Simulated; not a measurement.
## MP2, SCS-MP2 and SOS-MP2 from spin components

System: C₆H₁₇NSi, singlet, geometry from GFN2-xTB. Level: MP2/STO-3G run with an electronic-structure code. Sums are taken with unrounded values, so a last digit can differ.

The input:
Input:
```yaml
crystal:
  periodic: [false, false, false]
  atoms:
    - {symbol: Si, position_ang: [0.00964820, 2.16625247, -0.11292371]}
    - {symbol: N, position_ang: [0.03368939, 0.46048960, 0.10864243]}
    - {symbol: C, position_ang: [-1.24680180, -0.20758598, 0.29880046]}
    - {symbol: C, position_ang: [-1.61127327, -1.23758448, -0.77067950]}
    - {symbol: C, position_ang: [-1.40986252, -0.80166207, 1.70439986]}
    - {symbol: C, position_ang: [1.26802003, -0.25931968, -0.16572697]}
    - {symbol: C, position_ang: [1.42896375, -0.66552917, -1.63780508]}
    - {symbol: C, position_ang: [1.53443434, -1.45484154, 0.74769233]}
    - {symbol: H, position_ang: [1.35141536, 2.65930406, 0.19228445]}
    - {symbol: H, position_ang: [-0.97309284, 2.72043425, 0.82002850]}
    - {symbol: H, position_ang: [-0.35783668, 2.58710710, -1.47735882]}
    - {symbol: H, position_ang: [-1.99093873, 0.59327979, 0.21832880]}
    - {symbol: H, position_ang: [-0.99759884, -2.13088847, -0.69540584]}
    - {symbol: H, position_ang: [-2.65060839, -1.53269075, -0.63972578]}
    - {symbol: H, position_ang: [-1.49798871, -0.80844555, -1.76287201]}
    - {symbol: H, position_ang: [-0.89813748, -1.75257544, 1.81011435]}
    - {symbol: H, position_ang: [-2.46668405, -0.96249847, 1.90740423]}
    - {symbol: H, position_ang: [-1.01819018, -0.10606484, 2.44218608]}
    - {symbol: H, position_ang: [2.06120301, 0.47044616, 0.03842959]}
    - {symbol: H, position_ang: [0.82065373, -1.52822017, -1.89047204]}
    - {symbol: H, position_ang: [1.14652456, 0.16452664, -2.28061352]}
    - {symbol: H, position_ang: [2.46958356, -0.91581266, -1.83351432]}
    - {symbol: H, position_ang: [1.43041294, -1.16733728, 1.79012338]}
    - {symbol: H, position_ang: [2.55435047, -1.79890332, 0.58636856]}
    - {symbol: H, position_ang: [0.86514852, -2.28348513, 0.53504263]}
basis:
  gaussian:
    orbitals: STO-3G
magnetization: {spin_polarized: false}
correlation: {method: mp2}
```

It gave an SCF energy of -573.711457 Eh, a same-spin correlation energy of -0.044356 Eh and an opposite-spin one of -0.350457 Eh.

Problem. Work out the MP2, SCS-MP2 (6/5 and 1/3) and SOS-MP2 (1.3 and 0) correlation and total energies.

Solution. MP2: -0.350457 + (-0.044356) = -0.394812 Eh, total -574.106269 Eh, as the program printed. SCS-MP2: 1.2 × (-0.350457) + (-0.044356)/3 = -0.435333 Eh, total -574.146790 Eh. SOS-MP2: 1.3 × (-0.350457) = -0.455594 Eh, total -574.167051 Eh. Opposite spins carry 89 % of the MP2 correlation; same-spin pairs are already kept apart by exchange.
